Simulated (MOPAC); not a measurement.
MOPAC input (PM7):

```
PM7 FORCE THERMO(298,298) PRECISE LET UHF MS=0.5 GEO-OK AUX(PRECISION=9) THREADS=1
HBN

B    -0.00000000 1   -0.00000000 1   -0.78438283 1
N     0.00000000 1    0.00000000 1    0.36785820 1
H    -0.00000000 1   -0.00000000 1    1.33623230 1
```

From the last part of the output:

```
     H    3   0.671070   4.273054   4.661014

          HEAT OF FORMATION =      37.260479 KCALS/MOLE

          ZERO POINT ENERGY       9.319 KCAL/MOL

           NORMAL COORDINATE ANALYSIS (Total motion = 1 Angstrom)

   Root No.       1         2         3         4

                 1 Pi      1 Pi      1 Sig     2 Sig

                 932.9     932.9    1764.7    2887.9

   x  B    1   -0.0000    0.0000    0.3857    0.0088
   y  B    1    0.0646    0.0045    0.0000    0.0000
   z  B    1   -0.0045    0.0646   -0.0000    0.0000
   x  N    2    0.0000   -0.0000   -0.2732   -0.0729
   y  N    2   -0.1091   -0.0077   -0.0000   -0.0000
   z  N    2    0.0077   -0.1091    0.0000   -0.0000
   x  H    3   -0.0000    0.0000   -0.3411    0.9183
   y  H    3    0.8239    0.0578    0.0000    0.0000
   z  H    3   -0.0578    0.8239   -0.0000   -0.0000

           MASS-WEIGHTED COORDINATE ANALYSIS (NORMAL COORDINATES)

   Root No.       1         2         3         4

                 1 Pi      1 Pi      1 Sig     2 Sig

                 932.9     932.9    1764.7    2887.9

   x  B    1   -0.0000    0.0000    0.7619    0.0302
   y  B    1    0.2238    0.0144    0.0000    0.0000
   z  B    1   -0.0144    0.2238   -0.0000    0.0000
   x  N    2    0.0000   -0.0000   -0.6142   -0.2836
   y  N    2   -0.4305   -0.0277   -0.0000   -0.0000
   z  N    2    0.0277   -0.4305    0.0000   -0.0000
   x  H    3   -0.0000    0.0000   -0.2057    0.9585
   y  H    3    0.8720    0.0560    0.0000    0.0000
   z  H    3   -0.0560    0.8720   -0.0000   -0.0000

          DESCRIPTION OF VIBRATIONS

 VIBRATION          2    1Pi         ATOM PAIR     ENERGY CONTRIBUTION    RADIAL
 FREQUENCY           932.92         N 2 -- H 3         +94.2% ( 95.0%)      0.0%
 TRANSITION DIPOLE   0.9657         B 1 -- N 2          +5.8% ( 23.6%)      0.0%
 TRAVEL (Ang.)       0.2563
 REDUCED MASS        1.1002
 EFFECTIVE MASS      2.6520
 FORCE CONSTANT      0.5642

 VIBRATION          3    1Sig        ATOM PAIR     ENERGY CONTRIBUTION    RADIAL
 FREQUENCY          1764.65         B 1 -- N 2         +85.2% (101.1%)    100.0%
 TRANSITION DIPOLE   1.6112         N 2 -- H 3         +14.8% ( 42.1%)    100.0%
 TRAVEL (Ang.)       0.0823
 REDUCED MASS        5.6373
 EFFECTIVE MASS     12.0588
 FORCE CONSTANT     10.3428

 VIBRATION          4    2Sig        ATOM PAIR     ENERGY CONTRIBUTION    RADIAL
 FREQUENCY          2887.92         N 2 -- H 3         +97.9% ( 99.9%)    100.0%
 TRANSITION DIPOLE   1.3429         B 1 -- N 2          +2.1% ( 14.5%)    100.0%
 TRAVEL (Ang.)       0.1575
 REDUCED MASS        0.9412
 EFFECTIVE MASS      1.6085
 FORCE CONSTANT      4.6250

      SYMMETRY NUMBER FOR POINT-GROUP C*v =  1

          SYSTEM IS A GROUND STATE

 HBN

          MOLECULE IS LINEAR

          THERE ARE  4 GENUINE VIBRATIONS IN THIS SYSTEM
          THIS THERMODYNAMICS CALCULATION IS LIMITED TO
          MOLECULES WHICH HAVE NO INTERNAL ROTATIONS

                    CALCULATED THERMODYNAMIC PROPERTIES
                                          *
   TEMP. (K)   PARTITION FUNCTION   H.O.F.    ENTHALPY  HEAT CAPACITY ENTROPY
                                   KCAL/MOL   CAL/MOLE    CAL/K/MOL  CAL/K/MOL

 298.00  VIB.     0.1023D+01                    60.6870     0.9412     0.2483
         ROT.     0.1252D+03                   592.1869     1.9872    11.5860
         INT.     0.1281D+03                   652.8739     2.9284    11.8343
         TRA.     0.1269D+27                  1480.4672     4.9680    35.6802
         TOT.                       37.260    2133.3411     7.8964    47.5145

   *: NOTE: HEATS OF FORMATION ARE RELATIVE TO THE
            ELEMENTS IN THEIR STANDARD STATE AT 298K
              (=  Standard Enthalpy of Formation).

            Hvib:  Zero-point energy is not included.
                   frequencies of less than zero cm-1 are not included.
            Hrot = (3/2)RT
            Htra = (3/2)RT + pV = (5/2)RT

            Heat capacity is Cp, not Cv

          For more information, see: HTTP://OpenMOPAC.net/Manual/thermochemistry.html

           FORCE CONSTANT IN CARTESIAN COORDINATES (Millidynes/A)

    ATOM   CHEMICAL       X               Y               Z
   NUMBER   SYMBOL  FORCE CONSTANT  FORCE CONSTANT  FORCE CONSTANT

      1       B       11.561516        0.279423        0.279423
      2       N       15.229110        1.337051        1.337051
      3       H        4.628028        0.394715        0.394715

 **********************
 *                    *
 * JOB ENDED NORMALLY *
 *                    *
 **********************

 == MOPAC DONE ==
```
